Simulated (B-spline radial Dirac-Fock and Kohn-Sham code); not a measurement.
# Total and shell-resolved photoionisation of Bk⁺

System: the Bk⁺ ion, [Rn] 5f8 7s2 (an excited configuration).

Input file task.json (cfg lists n, l and occupation; rrms is the nuclear radius in fm):

```json
{"items": [{
  "Z": 97,
  "q": 1,
  "cfg": [[1, 0, 2], [2, 0, 2], [2, 1, 6], [3, 0, 2], [3, 1, 6], [3, 2, 10], [4, 0, 2], [4, 1, 6], [4, 2, 10], [4, 3, 14], [5, 0, 2], [5, 1, 6], [5, 2, 10], [5, 3, 8], [6, 0, 2], [6, 1, 6], [7, 0, 2]],
  "A": 247,
  "rrms": 5.8153,
  "do": ["binding", "quiet", "photo", "scan"],
  "hv": [36.3, 40.9, 64.6, 100, 205.0, 422.0, 1000, 1710.0, 6000, 9251.7, 11700.0, 12000, 22162.9, 40000, 48100.0, 59318.2]
}]}
```

Run with: `python xray_run.py task.json out`

These are calculated numbers from a radial atomic solver; the model is a relativistic central-field model (Hartree-Slater potential of the initial state, Latter tail, multipole expansion of the photon field, Dirac-Fock thresholds).

Computed thresholds (eV): K 131567.8, L1 25285.1, L2 24389.2, L3 19453.2, M1 6573.0, M2 6166.5, M3 5004.0, M4 4374.1, M5 4148.4, N1 1774.0, N2 1587.2, N3 1273.4, N4 978.4, N5 921.8, N6 531.6, N7 516.7, O1 423.9, O2 346.6, O3 269.0, O4 153.3, O5 141.6, O6 20.25, O7 18.67, P1 74.83, P2 49.40, P3 36.04, Q1 12.07.

| photon energy (eV) | total (b) | K (%) | L (%) | M (%) | N (%) | O (%) | P (%) | Q (%) |
| --- | --- | --- | --- | --- | --- | --- | --- | --- |
| 40.9 | 1.433e+07 | – | – | – | – | 68.5 | 31.0 | 0.4 |
| 64.6 | 1.949e+07 | – | – | – | – | 85.7 | 14.2 | 0.1 |
| 100 | 1.197e+07 | – | – | – | – | 92.6 | 7.3 | 0.1 |
| 205 | 1.357e+06 | – | – | – | – | 86.6 | 13.1 | 0.4 |
| 422 | 815100 | – | – | – | – | 92.5 | 7.3 | 0.2 |
| 1000 | 3.192e+06 | – | – | – | 87.7 | 11.7 | 0.6 | 0.0 |
| 1710 | 1.259e+06 | – | – | – | 86.8 | 12.5 | 0.7 | 0.0 |
| 6000 | 271000 | – | – | 72.5 | 22.6 | 4.6 | 0.4 | 0.0 |
| 9251.7 | 102400 | – | – | 74.8 | 20.3 | 4.4 | 0.4 | 0.0 |
| 11700 | 56670 | – | – | 74.7 | 20.2 | 4.6 | 0.5 | 0.0 |
| 12000 | 53130 | – | – | 74.7 | 20.2 | 4.6 | 0.5 | 0.0 |
| 22162.9 | 25300 | – | 56.6 | 32.3 | 8.7 | 2.1 | 0.3 | 0.0 |
| 40000 | 9088 | – | 74.3 | 19.0 | 5.2 | 1.3 | 0.2 | 0.0 |
| 48100 | 5624 | – | 74.5 | 18.8 | 5.1 | 1.3 | 0.2 | 0.0 |
| 59318.2 | 3241 | – | 74.7 | 18.7 | 5.1 | 1.3 | 0.2 | 0.0 |
